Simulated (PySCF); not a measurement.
Job file and geometry (Å, from GFN2-xTB) of an NMR shielding run on SMILES [SiH3]C[Si@H](O[SiH3])[GeH2][SiH3], CH14GeOSi4, PySCF 2.14.0, density-fitted response routines, GIAO PBE0/pcSseg-1 NMR shielding, non-relativistic, gas phase; density fitting, a coarse starting grid and PySCF grid level 2 are the driver's defaults:

```
$ OMP_NUM_THREADS=1 python probes_run.py task.json out

{"job": {"kind": "nmr", "xc": "PBE0", "basis": "pcSseg-1"}, "charge": 0, "multiplicity": 1}
Si    -1.073013    -2.242334    -0.516930
C     -1.102630    -1.616569     1.273716
Si    -0.419469     0.141236     1.508386
O     -1.359110     1.156717     0.646864
Si    -1.593700     2.118545    -0.629309
Ge     1.792615     0.299383     0.759447
Si     2.431926     0.751592    -1.449231
H      0.310668    -2.240193    -1.016397
H     -1.907729    -1.398194    -1.375313
H     -1.589160    -3.616113    -0.557376
H     -2.125730    -1.654990     1.646674
H     -0.520819    -2.294832     1.898011
H     -0.632573     0.609733     2.885325
H     -1.225264     1.386649    -1.843842
H     -0.741054     3.297258    -0.459397
H     -3.015844     2.438806    -0.568614
H      2.517260    -0.958989     1.214152
H      2.524437     1.281274     1.663959
H      2.065769    -0.355195    -2.339183
H      3.879230     0.950438    -1.582754
H      1.775268     1.962720    -1.951363
```

Task: Write the output of this run.

Result: 
```
coarse grid: 78032 points
cycle   1  E = -3355.4770696728  dE = -4.034e-01  |g| = 1.155e+00  |ddm| = 4.220e+00
cycle   2  E = -3355.2211900056  dE =  2.559e-01  |g| = 1.584e+00  |ddm| = 2.118e+00
cycle   3  E = -3355.6209102802  dE = -3.997e-01  |g| = 2.647e-01  |ddm| = 1.705e+00
cycle   4  E = -3355.6326599427  dE = -1.175e-02  |g| = 7.356e-02  |ddm| = 2.607e-01
cycle   5  E = -3355.6333290192  dE = -6.691e-04  |g| = 1.592e-02  |ddm| = 6.900e-02
cycle   6  E = -3355.6333911447  dE = -6.213e-05  |g| = 3.432e-03  |ddm| = 2.205e-02
cycle   7  E = -3355.6333937622  dE = -2.618e-06  |g| = 1.189e-03  |ddm| = 4.290e-03
final grid: 158368 points
cycle   8  E = -3355.6333636355  dE =  5.658e-08  |g| = 1.503e-03  |ddm| = 3.473e-03
cycle   9  E = -3355.6333633531  dE =  2.824e-07  |g| = 1.957e-03  |ddm| = 3.018e-03
cycle  10  E = -3355.6333640744  dE = -7.213e-07  |g| = 6.994e-05  |ddm| = 1.653e-03
cycle  11  E = -3355.6333640757  dE = -1.222e-09  |g| = 2.458e-05  |ddm| = 1.091e-04
cycle  12  E = -3355.6333640758  dE = -1.037e-10  |g| = 3.540e-06  |ddm| = 2.153e-05
converged SCF energy = -3355.6333640758

GIAO shielding tensors (ppm)
atom      isotropic    diamagn.    paramagn.     s11        s22        s33       span
  0 Si     426.272     881.241    -454.969    404.594    410.732    463.490     58.896
  1 C      186.291     259.727     -73.437    166.439    194.462    197.970     31.531
  2 Si     345.164     880.313    -535.149    297.761    348.924    388.806     91.044
  3 O      314.405     402.491     -88.086    228.001    353.831    361.384    133.383
  4 Si     388.795     880.782    -491.987    352.906    357.395    456.085    103.180
  5 Ge    1767.371    2762.673    -995.302   1744.010   1766.836   1791.266     47.256
  6 Si     452.021     881.137    -429.116    433.407    449.383    473.273     39.866
  7 H       27.649      31.701      -4.052     23.239     28.420     31.289      8.050
  8 H       27.668      31.185      -3.517     24.130     26.944     31.929      7.799
  9 H       27.543      29.279      -1.736     23.694     24.931     34.003     10.309
 10 H       31.127      30.432       0.695     26.354     27.931     39.096     12.742
 11 H       32.057      31.600       0.457     27.788     28.823     39.560     11.772
 12 H       25.691      29.009      -3.318     22.693     23.359     31.023      8.330
 13 H       26.631      32.155      -5.524     23.688     26.100     30.105      6.417
 14 H       26.638      30.359      -3.721     23.347     25.103     31.466      8.119
 15 H       26.658      29.056      -2.399     22.864     24.535     32.574      9.710
 16 H       28.835      32.044      -3.208     22.086     23.762     40.658     18.571
 17 H       28.545      31.271      -2.726     21.802     22.704     41.130     19.329
 18 H       27.865      29.660      -1.794     23.782     26.636     33.178      9.395
 19 H       27.817      28.767      -0.949     23.717     25.022     34.714     10.997
 20 H       27.878      29.826      -1.948     23.781     26.561     33.290      9.509
```

Relativistic effects, spin–orbit coupling among them, are left out; they matter for Ge and for the light atoms bonded to it.

Size and cost of the density-fitted run: 241 basis functions, 74 s wall time on 1 thread of an Arm Neoverse V1, shared host; peak memory 1.2 GiB.
